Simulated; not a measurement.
One molecule, several partners

H₂Te beside different partners, each pair relaxed from a docking trial to one local arrangement, named by its closest contact against the van der Waals radii; a more strongly bound one may exist. Pairs that react, share a proton or have a doubtful reference are left out. Counterpoise interaction energies from the frozen fragments; negative means bound. Gas-phase electronic energies, without zero-point energy, by CCSD(T) at an estimated basis limit (MP2 extrapolated from triple and quadruple zeta, plus CCSD(T) − MP2 in triple zeta); the program, def2-TZVPPD and QZVPPD, frozen cores, core potentials past krypton, on PBE0-D4/def2-TZVP structures. Extrapolation: Hartree–Fock as exp(−7.88 √X), correlation as X^−2.97.

| partner | closest contact, atom of H₂Te first (Å) | Hartree–Fock limit (kcal/mol) | interaction energy (kcal/mol) |
| --- | --- | --- | --- |
| H₂O | Te···O 3.10 | -0.78 | ? |
| CO₂ | Te···C 3.76 | 0.34 | -1.49 |
| OCS | Te···O 3.63 | 0.52 | -1.40 |
| H₂ | Te···H 3.51 | 0.39 | -0.27 |
| CH₂O (SMILES C=O) | H···O 2.39 | 0.44 | -2.12 |
| NH₃ | Te···N 3.10 | -0.82 | -3.27 |

(1) What is the interaction energy with H₂O? (To be estimated.)

The T1 diagnostic stays at or below 0.019. The filled d shells of Te are correlated in sets not built for that, so values that involve them are less sure.

For scale, one of the runs: CCSD(T)/def2-TZVPPD, 221 basis functions, launched by `dft run in.yaml --threads 4 --pin off --events-out ev --progress --plain --max-ram 9574MiB`. The run took 28 s on 4 CPU threads of an Intel Xeon 6975P-C (shared host), with 4.1 GiB of host memory at its peak.

Results:

(1) Computed: -2.50 kcal/mol. It counts from the two fragments frozen as in the pair.
